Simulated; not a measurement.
AlCl, SMILES `[Al][Cl]` (charge 0, multiplicity 3).

Cartesian coordinates (Å):
```xyz
2

Al     1.0627     0.0000     0.0000
Cl    -1.0627     0.0000     0.0000
```
Charge 0, spin multiplicity 3.

Frozen-core energies in cc-pVDZ from the program at a geometry from B3LYP-D3(BJ)/def2-TZVP; the HF reference has <S^2> = 2.00 and the T1 diagnostic is 0.017.

| level | energy (Ha) |
|---|---|
| HF | -701.40493 |
| MP2 | -701.56176 |
| CCSD | -701.57820 |

Q: Estimate the energies of CCSD(T), CCSDT, CCSDT(Q) and CCSDTQ, and give each level's difference from CCSDTQ.

A: 
| level | energy (Ha) | difference from CCSDTQ (mHa) |
|---|---|---|
| MP2 | -701.56176 | 21.37 |
| CCSD | -701.57820 | 4.92 |
| CCSD(T) | -701.58218 | 0.94 |
| CCSDT | -701.58273 | 0.39 |
| CCSDT(Q) | -701.58314 | -0.02 |
| CCSDTQ | -701.58313 | 0.00 |
